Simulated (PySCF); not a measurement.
Ga2(mu-Cl)2(F)4 (Cl2F4Ga2), SMILES [F][Ga]([Cl])[F].[F][Ga]([F])[Cl] (of the two monomers; the molecule is their bridged dimer), neutral, multiplicity 1.

The structure is a stationary point at PBE0-D3(BJ)/def2-SVP. The isomer is the one that the SMILES or the coordinates give; other isomers of the formula were not compared.

Level of theory: C-PCM-PBE0/def2-SVP run with PySCF.

The values are the electrostatic part of the solvation free energy, E(continuum) − E(gas) at the gas-phase geometry, in a cavity of scaled van der Waals radii (PySCF's table); cavitation and dispersion terms are not included. A continuum can't describe solvent molecules that bind to the metal. In vacuum the orbital gap is 8.82 eV. The dipole moment in vacuum is 0.00 D.

```
solvent              ε  ΔG(elec) (kcal/mol)  dipole (D)  gap (eV)
---------------  -----  -------------------  ----------  --------
water            78.36                -10.1        0.00      8.76
dichloromethane   8.93                 -9.0        0.00      8.77
toluene           2.37                 -5.7        0.00      8.79
```
